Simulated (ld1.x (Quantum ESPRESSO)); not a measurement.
## Pseudopotential generation for Al (Z = 13): TM, PBE, non-relativistic.

```json
{
  "Element": "aluminium",
  "Generator": "ld1.x (Quantum ESPRESSO) 7.5",
  "Type": "norm-conserving Troullier–Martins (Kleinman–Bylander form)",
  "Functional": "PBE",
  "Relativity": "non-relativistic",
  "Frozen core": "[Ne]",
  "Valence charge": "3",
  "Reference configuration": "3s2 3p1",
  "Partial waves": "3s (bound): rc 2.25 bohr; 3d channel at 0.15 Ry: rc 1.95 bohr; 3p (bound): rc 2.45 bohr",
  "Local potential": "the p channel",
  "Core correction": "Bessel-smoothed model core, default radius (core density twice the valence density)"
}
```

All-electron outer shells of the reference configuration (PBE, non-relativistic, ld1.x):

| shell | level (eV) | outermost node (bohr) | outermost maximum (bohr) |
| --- | --- | --- | --- |
| 2p | -69.68 | – | 0.43 |
| 3s | -7.73 | 0.80 | 2.09 |
| 3p | -2.72 | 0.82 | 2.64 |

What the tests gave:

| Property | Result |
| --- | --- |
| Cutoffs needed | 10 Ry and 25 Ry (the cutoffs (Ry, on a coarse ladder) from which the occupation-weighted sum of valence levels, in a spherical-Bessel basis at the reference potential, stays within 10 and 1 mRy of its value at 400 Ry) |
| Ghost test | no extra level below or beside the all-electron valence levels (s, d, p, f tested) (spherical-Bessel basis up to 400 Ry, 20 bohr box) |
| Largest excitation error | -18 meV (all-electron minus pseudo) for 3s0 3p3, out of 7 test configurations |

Generation and tests took about 0.62 s on one core of a shared server CPU.
